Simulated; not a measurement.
Reaction: BeF2 (SMILES [F][Be][F]) → BeF2 (parent SMILES [F][Be][F], triplet)
Each species at its own B3LYP-D3(BJ)/def2-TZVP minimum.

Total energies in hartree. Radicals and triplets start from unrestricted determinants; spin-orbit coupling is neglected. Cores are frozen in correlated methods. No relativity. The UHF reference of BeF2 (parent SMILES [F][Be][F], triplet) is spin-contaminated (<S^2> up to 0.03 over the pure value in the sets run). The determinant of BeF2 (parent SMILES [F][Be][F], triplet) is a saddle point of the SCF energy; a lower one exists, which strains HF and MP2. The spin of BeF2 (parent SMILES [F][Be][F], triplet) was assumed. Its determinant was kept because it gives a lower CCSD energy than the determinant that is lower in HF.

| species | HF/def2-TZVPP | CCSD(T)/def2-TZVPP | HF/def2-QZVPP | CCSD(T)/def2-QZVPP | CCSDT(Q)/def2-TZVPP |
|---|---|---|---|---|---|
| 1: BeF2 (SMILES [F][Be][F]) | -213.76814 | -214.32638 | -213.78726 | -214.40064 | -214.32713 |
| 2: BeF2 (parent SMILES [F][Be][F], triplet) | -213.52424 | -214.06728 | -213.54241 | -214.13783 | -214.06949 |

Q: Work out the adiabatic triplet-singlet gap (electronic) in kJ/mol: take Hartree-Fock from def2-QZVPP, extrapolate the CCSD(T) correlation energy as X^-3 (X = 3, 4), and add CCSDT(Q) - CCSD(T) in def2-TZVPP. 1 hartree = 2625.5 kJ/mol.

A: 
Species 1: correlation (64·(-0.61338) - 27·(-0.55824))/37 = -0.65362; step -0.00075; E1 = -213.78726 + (-0.65362) + (-0.00075) = -214.44163
Species 2: correlation (64·(-0.59542) - 27·(-0.54304))/37 = -0.63364; step -0.00221; E2 = -213.54241 + (-0.63364) + (-0.00221) = -214.17826
-1·E1 +1·E2 = 0.26337 hartree = 691.5 kJ/mol.
